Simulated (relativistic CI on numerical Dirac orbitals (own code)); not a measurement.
Electric-dipole lines of Ts XCI

Computed by Dirac-Coulomb-Breit CI, separate exchange-only KLI orbitals for each configuration, a model potential for QED, unscaled Slater integrals (own radial code, finite nucleus).

CI space (outside the closed core [Ne]): 3s2 3p6 3d9, 3s2 3p5 3d10, 3s 3p6 3d10, 3s2 3p6 3d8 4s, 3s2 3p6 3d8 4p, 3s2 3p6 3d8 4d, 3s2 3p4 3d10 4s, 3s2 3p5 3d9 4s, 3s2 3p6 3d7 4s2, 3s2 3p6 3d8 4f, 3s2 3p4 3d10 4p, 3s2 3p6 3d7 4s 4p, 3s2 3p5 3d9 4p, 3s2 3p4 3d10 4d, 3s2 3p6 3d7 4s 4d, 3s2 3p6 3d8 5s, 3s2 3p6 3d7 4p2, 3s2 3p5 3d8 4s2, 3s2 3p5 3d9 4d, 3s 3p5 3d10 4s, 3s2 3p6 3d8 5p, 3s2 3p6 3d7 4p 4d, 3s2 3p5 3d9 4f, 3s2 3p5 3d8 4s 4p, 3s2 3p6 3d8 5d, 3s2 3p6 3d8 5f, 3s 3p6 3d9 4s, 3s2 3p6 3d8 5g, 3s 3p5 3d10 4p, 3s2 3p6 3d7 4d2, 3s2 3p5 3d8 4s 4d, 3s2 3p5 3d8 4p2, 3s2 3p4 3d9 4s2, 3s2 3p6 3d8 6s, 3s 3p5 3d10 4d, 3s 3p6 3d8 4s2. Levels of other configurations are missing.

```csv
λ vac (nm),Lower,Upper,A (s⁻¹),E lower (eV),E upper (eV)
0.17135,3s2 3p6 3d9 2D_3/2 [2],3s2 3p6 3d8 4f 2F°_5/2 [306],1.31e+15,584.08,7820.02
0.17169,3s2 3p6 3d9 2D_5/2 [1],3s2 3p6 3d8 4f 2D°_5/2 [219],2.70e+15,0.00,7221.30
0.17176,3s2 3p6 3d9 2D_5/2 [1],3s2 3p6 3d8 4f 2F°_7/2 [218],2.76e+15,0.00,7218.42
0.17186,3s2 3p6 3d9 2D_5/2 [1],3s2 3p6 3d8 4f 2P°_3/2 [217],2.69e+15,0.00,7214.32
0.17194,3s2 3p6 3d9 2D_3/2 [2],3s2 3p6 3d8 4f 2D°_3/2 [305],2.14e+15,584.08,7795.05
0.17195,3s2 3p6 3d9 2D_3/2 [2],3s2 3p6 3d8 4f 2F°_5/2 [304],1.54e+15,584.08,7794.35
0.18430,3s2 3p6 3d9 2D_5/2 [1],3s2 3p6 3d8 4f 2F°_7/2 [152],1.37e+15,0.00,6727.27
0.18431,3s2 3p6 3d9 2D_3/2 [2],3s2 3p6 3d8 4f 2P°_1/2 [246],3.38e+15,584.08,7310.90
0.18435,3s2 3p6 3d9 2D_3/2 [2],3s2 3p6 3d8 4f 2D°_3/2 [245],3.03e+15,584.08,7309.69
0.18441,3s2 3p6 3d9 2D_3/2 [2],3s2 3p6 3d8 4f 2F°_5/2 [244],2.79e+15,584.08,7307.40
0.18466,3s2 3p5 3d10 2P°_3/2 [3],3s2 3p5 3d9 4f 2D_5/2 [366],2.44e+15,1304.86,8018.92
0.18478,3s2 3p6 3d9 2D_5/2 [1],3s2 3p6 3d8 4f 2F°_7/2 [151],1.39e+15,0.00,6709.96
0.18479,3s2 3p6 3d9 2D_5/2 [1],3s2 3p6 3d8 4f 2D°_5/2 [150],2.38e+15,0.00,6709.46
0.18486,3s2 3p5 3d10 2P°_3/2 [3],3s2 3p5 3d9 4f 2P_3/2 [365],2.46e+15,1304.86,8011.70
0.18528,3s2 3p5 3d10 2P°_3/2 [3],3s2 3p5 3d9 4f 2P_1/2 [362],2.44e+15,1304.86,7996.45
0.77417,3s2 3p6 3d8 4p 2G°_9/2 [10],3s2 3p6 3d8 4d 2H_11/2 [63],5.14e+13,4470.10,6071.62
0.81019,3s2 3p6 3d8 4s 4F_9/2 [4],3s2 3p6 3d8 4p 4F°_9/2 [53],2.95e+13,4258.32,5788.63
0.81127,3s2 3p6 3d8 4s 2D_5/2 [6],3s2 3p6 3d8 4p 2F°_7/2 [57],3.99e+13,4277.67,5805.94
0.81138,3s2 3p6 3d8 4s 2F_7/2 [5],3s2 3p6 3d8 4p 2D°_5/2 [55],5.41e+13,4265.19,5793.26
0.81434,3s2 3p6 3d8 4s 4F_9/2 [4],3s2 3p6 3d8 4p 4G°_11/2 [50],4.62e+13,4258.32,5780.83
```

Terms are leading LS components. Brackets give the number of a level in order of energy, since labels repeat. The list gives strong lines, with weight on those to low levels, without lines whose two gauges differ by over a factor of 2.5, among the lowest 400 of 5312 levels, so that lines to higher ones, which can be the strongest, are missing. Levels whose partners in the same complex of configurations lie outside the list can be far off, and so can their lines. Rates are taken at the computed energies, electric ones in the length gauge.

At this charge energies of transitions that change n are usually good to better than 1 %, and those within a shell (Δn = 0) to a few per cent.

LS names give the leading component of a level, which can be under half, so a name can repeat, a term be missing and a line seem to break the LS rules.

Time and hardware: the calculation behind this took 5.6 s (wall time) on one thread (processor not recorded).
